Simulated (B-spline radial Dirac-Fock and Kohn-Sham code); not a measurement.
6s photoionisation of Bk⁵⁺ near threshold

System: the Bk⁵⁺ ion, configuration [Rn] 5f6. The computed 6s threshold is 123.6 eV; without correlation, outer thresholds are uncertain by 1 to 2 eV. With an open shell the threshold is an average over the terms of the final ion.

These are calculated numbers from a radial B-spline solver; the model is the independent-particle Dirac-Slater model, thresholds from Dirac-Fock. Interchannel coupling and autoionising resonances are not included, so magnitudes near threshold are approximate.

```csv
kinetic energy (eV),σ (Mb),β
1.5,0.0779,-0.74
1.9,0.0775,-0.74
2.3,0.0771,-0.73
2.9,0.0765,-0.73
3.7,0.0758,-0.72
4.6,0.0750,-0.71
5.7,0.0740,-0.70
7.2,0.0727,-0.68
9.0,0.0711,-0.66
11.2,0.0688,-0.65
14.0,0.0659,-0.64
17.5,0.0634,-0.64
21.9,0.0615,-0.58
27.4,0.0582,-0.51
34.2,0.0550,-0.42
42.8,0.0511,-0.32
53.5,0.0469,-0.20
66.9,0.0426,-0.07
83.7,0.0382,0.08
104.7,0.0336,0.23
130.9,0.0293,0.37
163.6,0.0252,0.52
204.6,0.0217,0.67
255.8,0.0183,0.83
319.9,0.0151,0.96
400.0,0.0122,1.07
```

The cross section shows no minimum in this range. It is largest at the lowest energy, 0.0779 Mb. β ranges from -0.74 (at 1.5 eV) to 1.07.
